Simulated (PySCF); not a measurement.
Someone meant to run PySCF with CASSCF(6,7)/STO-3G on HBr$_{3}$OSi (SMILES O[Si](Br)(Br)Br), singlet, geometry from GFN2-xTB.

Input for PySCF:
```python
from pyscf import gto, scf, mcscf
import numpy

mol = gto.M(
    atom='''
O    -1.27973833   -0.81279587   -1.40495640
Si   -0.29606168   -0.18742314   -0.30558086
Br    0.50430445   -1.75906937    1.02344845
Br    1.30915803    0.73975028   -1.47080436
Br   -1.34287459    1.31701683    0.92641744
H    -2.08780598   -1.29312992   -1.24937027
''',
    basis='sto-3g',
    verbose=4,
)

mf = scf.RHF(mol)
mf.kernel()
mc = mcscf.CASSCF(mf, 7, 7)
mc.fix_spin_(ss=0.0)
mc.kernel()
occ = numpy.linalg.eigvalsh(mc.fcisolver.make_rdm1(mc.ci, mc.ncas, mc.nelecas))[::-1]
ss = mc.fcisolver.spin_square(mc.ci, mc.ncas, mc.nelecas)[0]
print('natural occupations', occ.round(4), ' <S^2>', round(ss, 4))
```

The log (banner, timings and long lists left out):

```
******** <class 'pyscf.scf.hf.RHF'> ********
method = RHF
initial guess = minao
damping factor = 0
level_shift factor = 0
DIIS = <class 'pyscf.scf.diis.CDIIS'>
diis_start_cycle = 1
diis_space = 8
diis_damp = 0
SCF conv_tol = 1e-09
SCF conv_tol_grad = None
SCF max_cycles = 50
direct_scf = True
direct_scf_tol = 1e-13
Set gradient conv threshold to 3.16228e-05
Initial guess from minao.
init E= -7983.24845895073
  HOMO = -0.7322778107868  LUMO = -0.281074148303179  gap/eV = 12.27788
cycle= 1 E= -7994.0349650543  delta_E= -10.8  |g|= 0.575  |ddm|= 3.09
  HOMO = -0.320908525490113  LUMO = 0.160142338731983  gap/eV = 13.09006
cycle= 2 E= -7994.17789854907  delta_E= -0.143  |g|= 0.155  |ddm|= 1.33
  HOMO = -0.323709848022776  LUMO = 0.234159135032471  gap/eV = 15.18039
cycle= 3 E= -7994.18741621074  delta_E= -0.00952  |g|= 0.0295  |ddm|= 0.29
  HOMO = -0.3309533274285  LUMO = 0.233366763787485  gap/eV = 15.35593
cycle= 4 E= -7994.1879717689  delta_E= -0.000556  |g|= 0.0038  |ddm|= 0.0799
  HOMO = -0.331093530589727  LUMO = 0.232139342862389  gap/eV = 15.32635
cycle= 5 E= -7994.18798205409  delta_E= -1.03e-05  |g|= 0.000959  |ddm|= 0.0119
  HOMO = -0.33122341739094  LUMO = 0.232266097239896  gap/eV = 15.33333
cycle= 6 E= -7994.18798268102  delta_E= -6.27e-07  |g|= 0.000202  |ddm|= 0.00281
  HOMO = -0.331222102928553  LUMO = 0.232289994453956  gap/eV = 15.33395
cycle= 7 E= -7994.18798272058  delta_E= -3.96e-08  |g|= 3.75e-05  |ddm|= 0.000855
  HOMO = -0.331226130150165  LUMO = 0.232284882433146  gap/eV = 15.33392
cycle= 8 E= -7994.18798272204  delta_E= -1.46e-09  |g|= 5.57e-06  |ddm|= 0.000178
  HOMO = -0.331226701033473  LUMO = 0.232285474615712  gap/eV = 15.33395
cycle= 9 E= -7994.18798272208  delta_E= -3.82e-11  |g|= 6.68e-07  |ddm|= 2.61e-05
  HOMO = -0.331226679389508  LUMO = 0.23228533727011  gap/eV = 15.33394
Extra cycle  E= -7994.18798272209  delta_E= -7.28e-12  |g|= 2.44e-07  |ddm|= 1.82e-06
converged SCF energy = -7994.18798272209
Traceback (most recent call last):
  File "input.py", line 21, in <module>
  File "site-packages/pyscf/mcscf/mc1step.py", line 870, in kernel
  File "site-packages/pyscf/mcscf/casci.py", line 875, in check_sanity
  File "site-packages/pyscf/mcscf/casci.py", line 825, in ncore
AssertionError
```

### Question
What went wrong, and how is it mended?

### Answer
The active electrons leave an odd number for the core. The run stops with an error: `AssertionError`. Mend: 6 active electrons.
```diff
 mf.kernel()
-mc = mcscf.CASSCF(mf, 7, 7)
+mc = mcscf.CASSCF(mf, 7, 6)
 mc.fix_spin_(ss=0.0)
```
The mended run converges to -7994.22169 Eh.
